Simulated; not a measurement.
Results of a calculation; reference values are marked as such.
All-electron atom: the neptunium ion Np59+ in [Ar] 3d10 4s2 4p4. Code: a radial shooting solver on a logarithmic mesh with Libxc functionals. Model: non-relativistic Kohn-Sham, PBE, spin-polarised, spherical densities, point nucleus; open shells are filled with parallel spins first (spin-orbit coupling, left out, can overturn this in heavy ions); relativity is left out, which matters for an element this heavy.

Radial electron density D(r) = 4 pi r^2 rho(r):

r (bohr),D(r) (e/bohr),spin D(r)
0.001395,10.97,0.0000570
0.001773,16.53,0.000251
0.002254,24.43,0.000788
0.002865,35.25,0.00218
0.003613,48.80,0.00548
0.004593,65.81,0.0135
0.005839,84.60,0.0320
0.007423,102.5,0.0726
0.009437,115.7,0.157
0.012,120.9,0.320
0.01513,117.9,0.593
0.01923,112.3,1.02
0.02445,114.9,1.52
0.03108,133.0,1.87
0.03951,158.5,1.66
0.04983,168.9,0.805
0.06335,153.5,0.00297
0.08053,134.6,0.806
0.1024,142.0,3.08
0.1301,151.6,3.36
0.1641,117.3,0.627
0.2086,60.68,1.15
0.2652,37.09,7.28
0.3372,28.88,8.85
0.4286,12.07,3.90
0.5406,2.093,0.678
0.6872,0.1099,0.0359
0.8736,0.001419,0.000470

D(r) has 3 maxima, at r = 0.0122, 0.0486, 0.125 bohr, and minima at 0.0208, 0.0852 bohr, inside which lie 1.92, 11.36 electrons.

Time and hardware: the run behind this took 0.13 s (wall time) on one thread (processor not recorded).
